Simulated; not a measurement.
Start from `C[O][In]([F])[SH]` and change one atom or group to get `[F][In]([SH])[Br]`.

PBE0-D4/def2-TZVP geometries, multiplicity 1. Each molecule was computed in one conformer, which needn't be the lowest.

Elements past krypton have def2 core potentials. Scalar relativity is left out up to krypton.

| property | `C[O][In]([F])[SH]` |
| --- | --- |
| LUMO energy (B3LYP/def2-TZVPP) / eV | -2.47 |
| size of the dipole moment (PBE/def2-TZVPP) / D | 1.84 |
| LUMO energy (PBE/def2-TZVPP) / eV | -3.03 |
| HOMO–LUMO gap (B3LYP/def2-TZVPP) / eV | 5.16 |
| HOMO–LUMO gap (ωB97M-V/def2-TZVPP) / eV | 9.96 |
| HOMO energy (PBE/def2-TZVPP) / eV | -6.39 |

**Question.** What does the change do to each property? (Best estimate.)

**Answer.** Computed: 
```
                                      property  `[F][In]([SH])[Br]`  shift
           LUMO energy (B3LYP/def2-TZVPP) / eV                -2.89  -0.42
size of the dipole moment (PBE/def2-TZVPP) / D                 2.35   0.51
             LUMO energy (PBE/def2-TZVPP) / eV                -3.43  -0.40
         HOMO–LUMO gap (B3LYP/def2-TZVPP) / eV                 5.19   0.03
       HOMO–LUMO gap (ωB97M-V/def2-TZVPP) / eV                 9.86  -0.10
             HOMO energy (PBE/def2-TZVPP) / eV                -7.09  -0.70
```

Dipoles are sizes alone; their direction can turn.

B3LYP here is the variant with VWN-RPA as its local correlation; programs differ in this.

Spin–orbit coupling is left out; it splits and shifts lone-pair levels of the heavy atoms by tenths of an eV.

Wall times of runs on species here (5 to 9 atoms): PBE0-D4/def2-TZVPP single point (2 runs), 2.1 to 2.5 s each; B97M-V/def2-TZVPP single point (2 runs), 5 to 7 s each; wB97M-V/def2-TZVPP single point (2 runs), 7 to 8 s each; PBE0-D4/def2-TZVP relaxation (2 runs), 23 s to 1.8 min each; PBE0-D4/def2-TZVP vibrational analysis (2 runs), 60 s to 2 min each. They ran on 4 threads of Intel Xeon at 2.8 GHz (where recorded). Some hosts were shared, and the program was a development build.
